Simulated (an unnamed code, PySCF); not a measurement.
C2Cl4 (SMILES ClC(Cl)=C(Cl)Cl), singlet, at a GFN2-xTB geometry. Base run: PySCF with CASSCF(2,3)/STO-3G.

The PySCF input:
```python
from pyscf import gto, scf, mcscf
import numpy

mol = gto.Mole()
mol.atom = '''
    C     0.003052    0.002625    0.669260
    C    -0.003052   -0.002625   -0.669260
    Cl    0.002984    1.458141    1.570610
    Cl    0.011395   -1.445778    1.581959
    Cl   -0.002984   -1.458141   -1.570610
    Cl   -0.011395    1.445778   -1.581959
'''
mol.basis = 'sto-3g'
mol.charge = 0
mol.spin = 0
mol.verbose = 3
mol.build()

mf = scf.RHF(mol)
mf.kernel()
mc = mcscf.CASSCF(mf, 3, 2)
mc.fix_spin_(ss=0.0)
mc.kernel()
occ = numpy.linalg.eigvalsh(mc.fcisolver.make_rdm1(mc.ci, mc.ncas, mc.nelecas))[::-1]
ss = mc.fcisolver.spin_square(mc.ci, mc.ncas, mc.nelecas)[0]
print('natural occupations', occ.round(4), ' <S^2>', round(ss, 4))
```

Programs used: unnamed code, PySCF; a row that names a program was run with it.

Each row names what was changed in the base input (with any setting that the change needs).

| change | ΔE vs base (mEh) | natural occupations | <S^2> of the state | outcome |
|---|---|---|---|---|
| base | 0.000 | 1.88 0.12 0.00 | 0.00 | converged |
| active space = 6 electrons, 4 orbitals | - | - | - | not converged |
| solver = newton | 0.000 | 1.88 0.12 0.00 | 0.00 | converged |
| start = MP2 natural orbitals | -0.115 | 1.88 0.11 0.00 | 0.00 | converged |
| code = unnamed; correction = SC-NEVPT2, all electrons | -127.8 | - | - | converged |
| code = unnamed | -0.577 | - | - | converged |
| correction = SC-NEVPT2 | -127.2 | 1.88 0.12 0.00 | 0.00 | converged |
| fix_spin_ = off | 0.000 | 1.88 0.12 0.00 | 0.00 | converged |
| orbitals = fixed (CASCI); correction = SC-NEVPT2 | -127.3 | 1.96 0.04 0.00 | 0.00 | converged |
| conv_tol = 1e-5 | 0.000 | 1.88 0.12 0.00 | 0.00 | converged |
| active space = 4 electrons, 6 orbitals | [?] | [?] | 0.00 | converged |

Problem. Complete the blanks.

Solution. 
- active space = 4 electrons, 6 orbitals, ΔE vs base (mEh): -21.654
- active space = 4 electrons, 6 orbitals, natural occupations: 1.97 1.89 0.11 0.03 0.00 0.00

Active orbitals are taken around the Fermi level unless the row says otherwise; CASSCF can end in different local minima, and two programs can end on different orbitals. State-averaged rows give the lowest state.
